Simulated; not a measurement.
Reactions of CH₃BF₂O, SMILES `COB(F)F`.

Calculated with an electronic-structure code (gas phase, PBE0-D4/def2-TZVP geometries, no zero-point term in ΔE). CCSD(T)/CBS is the MP2 limit (def2-TZVPP, def2-QZVPP) plus CCSD(T) − MP2 in def2-TZVPP, frozen cores. This one scheme is used for every species. DFT in def2-TZVPP. B3LYP here is the variant with VWN-RPA as its local correlation; programs differ in this. Open shells (•) are unrestricted, without spin–orbit coupling. For Br outer-core shells are correlated without core-valence functions, which leaves a few kJ/mol of doubt a bond. Scalar relativity is left out up to krypton. Each species was taken in one conformer, which may not be the lowest.

```tsv
reaction	MP2/CBS(def2) (kJ/mol)	B3LYP-D4 (kJ/mol)	HF/CBS(def2) (kJ/mol)	CCSD(T)/CBS(def2) (kJ/mol)
`COB(F)F` → `[CH3]`• + `[O]B(F)F`•	461	404	259	428
`COB(F)F` + `N[SiH3]` → `FB(F)N[SiH3]` + CH₃OH	18	19	24	18
`COB(F)F` → `F[B]F`• + `C[O]`•	637	573	464	607
`COB(F)F` + H₂O → `COB(O)F` + H–F	12	16	23	14
`COB(F)F` + H₂S → `COB(F)S` + H–F	71	84	108	77
`COB(F)F` + NH₃ → `NB(F)F` + CH₃OH	20	19	22	21
`COB(F)F` + HBr → `FB(F)Br` + CH₃OH	64	73	84	69
`COB(F)F` + H–F → boron trifluoride + CH₃OH	-1	-6	-16	-3
`COB(F)F` + NH₃ → `COB(N)F` + H–F	33	41	52	37
`COB(F)F` → `OB(F)CF`	137	133	150	134
```

Largest T1 diagnostic: 0.019, for `C[O]`•.

Wall times of runs on species here (2 to 10 atoms): PBE0-D4/def2-TZVPP single point (20 runs), 0.15 to 6 s each; PBE0-D4/def2-TZVP vibrational analysis (18 runs), 0.8 s to 2.7 min each. They ran on 2 to 4 threads of various AMD EPYC, Arm Neoverse and Intel Xeon processors (where recorded). Some hosts were shared, so the times are rough. The program was a development build.
